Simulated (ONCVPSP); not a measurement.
## Configuration tests for thorium (ONCV)

| Quantity | Value |
| --- | --- |
| Element | Th |
| Generator | ONCVPSP 4.0.1 |
| Type | optimised norm-conserving Vanderbilt (ONCV) |
| Functional | Wu-Cohen |
| Relativity | scalar-relativistic |
| Frozen core | [Xe] 4f14 5d10 |
| Valence charge | 12 |
| Reference configuration | 6s2 6p6 6d2.5 7s1.5 |
| Partial waves | 6s+7s: rc 2.70 bohr, ncon 3, nbas 7, qcut 5.8 1/bohr, 3 projectors, debl 3.7 Ha; 6p: rc 2.95 bohr, ncon 4, nbas 7, qcut 4.8 1/bohr, 2 projectors, debl 1.6 Ha; 6d: rc 3.45 bohr, ncon 4, nbas 9, qcut 5.5 1/bohr, 2 projectors, debl 3.3 Ha; f scattering state at 0.35 Ha: rc 3.65 bohr, ncon 5, nbas 8, qcut 3.3 1/bohr, 2 projectors, debl 1.7 Ha |
| Local potential | polynomial inside 1.95 bohr (lpopt 4, dvloc0 4 Ha) |
| Core correction | polynomial model core, fcfact 0.3 |

In the f channel the program set the typed energies aside and used -0.121, 1.579 Ha.

Energies are relative to the spin-unpolarised reference configuration 6s2 6p6 6d2.5 7s1.5; without spin polarisation the order of configurations can differ from experiment.

```json
{"valence configuration": "6s2 6p6 6d2 7s2", "charge": "0", "ΔE all-electron (eV)": "-0.700", "error AE − PS (meV)": "+0.2"}
{"valence configuration": "6s2 6p6 6d2 7s1", "charge": "+1", "ΔE all-electron (eV)": "6.235", "error AE − PS (meV)": "-0.6"}
{"valence configuration": "6s2 6p6 6d2 7s0", "charge": "+2", "ΔE all-electron (eV)": "18.411", "error AE − PS (meV)": "-7.1"}
```

(1) What are ΔE and the potential's error for 6s2 6p6 6d2 7s0 7p2?

Levels in the configuration 6s2 6p6 6d2 7s1:

| level | all-electron (eV) | pseudo (eV) |
| --- | --- | --- |
| 6s | -51.965 | -51.960 |
| 6p | -29.348 | -29.346 |
| 6d | -8.682 | -8.683 |
| 7s | -9.500 | -9.500 |

Answers

(1) ΔE = 6.104 eV all-electron; the error (AE − PS) is +2.6 meV.

Run time: the ONCVPSP run behind this took 9.3 s of wall time on one thread (processor not recorded).
